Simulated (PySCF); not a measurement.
Species: C8H6.
Atom-mapped SMILES: `[CH:1]#[C:2][C:3]#[C:4][CH2:5][C:6]#[C:7][CH3:8]` (hydrogens: H9 on C1; H10, H11 on C5; H12, H13, H14 on C8)

Level: CAM-B3LYP/def2-SVPD in PySCF, non-relativistic, on one gas-phase PBE0-D3(BJ)/def2-SVP geometry that isn't relaxed in the solvent. The solvent is an IEF-PCM continuum (van der Waals radii × 1.2), and excitations are vertical TDDFT with non-equilibrium linear response and a frozen core. Only the electrostatic response of the medium enters.

Gas-phase singlets (H = HOMO, L = LUMO):

```tsv
state	E (eV)	λ (nm)	f	leading configurations
S1	4.680	265	0.000	H→L 61%, H-1→L+1 24%
S2	4.891	253	0.001	H-1→L 45%, H→L+1 43%
S3	4.905	253	0.000	H-1→L+1 66%, H→L 23%
S4	6.367	195	0.000	H-2→L 34%, H-2→L+6 22%, H→L+6 8%
S5	6.632	187	0.079	H-3→L 30%, H-2→L+5 20%, H-3→L+6 11%
```

Task: What are the lowest 5 singlets in dimethylsulfoxide (ε = 46.83)?

Result: 
```
state  E (eV)  λ (nm)      f             leading configurations  change by rank (eV)
   S1   4.716     263  0.000    H→L 60%, H-1→L+1 17%, H-2→L 16%               +0.036
   S2   4.924     252  0.001  H-1→L 42%, H→L+1 39%, H-2→L+1 11%               +0.033
   S3   4.947     251  0.000  H-1→L+1 67%, H→L 16%, H-3→L+1 11%               +0.042
   S4   6.380     194  0.000  H-2→L 37%, H-2→L+6 17%, H→L+6 12%               +0.013
   S5   6.643     187  0.201  H-3→L 31%, H-1→L 17%, H-2→L+5 12%               +0.011
```

Task: How does the list change in water (ε = 78.36)?

Result: 
```tsv
state	E (eV)	λ (nm)	f	leading configurations	change by rank (eV)
S1	4.717	263	0.000	H→L 60%, H-1→L+1 18%, H-2→L 16%	+0.037
S2	4.928	252	0.001	H-1→L 42%, H→L+1 38%, H-2→L+1 11%	+0.037
S3	4.951	250	0.000	H-1→L+1 67%, H→L 16%, H-3→L+1 11%	+0.046
S4	6.381	194	0.000	H-2→L 37%, H-2→L+6 17%, H→L+6 12%	+0.014
S5	6.650	186	0.163	H-3→L 32%, H-1→L 16%, H-2→L+5 13%	+0.018
```

Task: How do the frontier levels move from gas to water?

Result: 
```csv
orbital,gas (eV),solvent (eV),change (eV)
LUMO+2,1.18,1.14,-0.04
LUMO+1,0.51,0.36,-0.15
LUMO,0.44,0.28,-0.16
HOMO,-8.40,-8.55,-0.15
HOMO-1,-8.49,-8.70,-0.21
HOMO-2,-9.00,-9.10,-0.10
HOMO-3,-9.07,-9.15,-0.08
```

The HOMO–LUMO gap goes from 8.84 to 8.83 eV. Rows go by rank; for LUMO+2 the atom shares or the degeneracy differ between the runs, so the row needn't follow one orbital.

Time and hardware: 3 timed runs behind this (TDDFT CAM-B3LYP/def2-SVPD; inputs of 14 atoms) needed 44 to 56 s of wall time each, on one thread (processor not recorded).
